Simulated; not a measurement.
Basis-set extrapolation for `CCB(C)O` (PBE0-D4/def2-TZVP geometry, frozen core, the Gaussian-basis code of the program). Multiplicity 1, RHF reference.

|  | def2-TZVPP | def2-QZVPP |
| --- | --- | --- |
| HF | -218.551014 | -218.561489 |
| MP2 correlation | -0.873500 | -0.932590 |
| CCSD(T) correlation | -0.955650 | not run |

Energies in hartree. Use E(X) = E(∞) + A·exp(−7.88·√X) for Hartree–Fock and E(X) = E(∞) + B·X^(−2.97) for correlation, with X = 3 and 4, and add CCSD(T) minus MP2 of the smaller set to the MP2 limit.

Question: What is the CCSD(T) energy at the basis-set limit?

Answer: HF limit: -218.561489 + (-0.010475) × 0.13774 = -218.56293. MP2 limit: -0.932590 + (-0.059090) × 0.74074 = -0.97636. Higher-order term: -0.955650 − (-0.873500) = -0.08215. Total: -219.62144 hartree, 72.0 kcal/mol below CCSD(T)/def2-TZVPP.

Wall-clock times of runs on this molecule (14 atoms): PBE0-D4/def2-TZVPP single point, 3 s; CCSD(T)/def2-TZVPP single point, 4.1 min. They ran on 4 threads of Arm Neoverse V2. The hosts were shared with other jobs. The program was a development build.
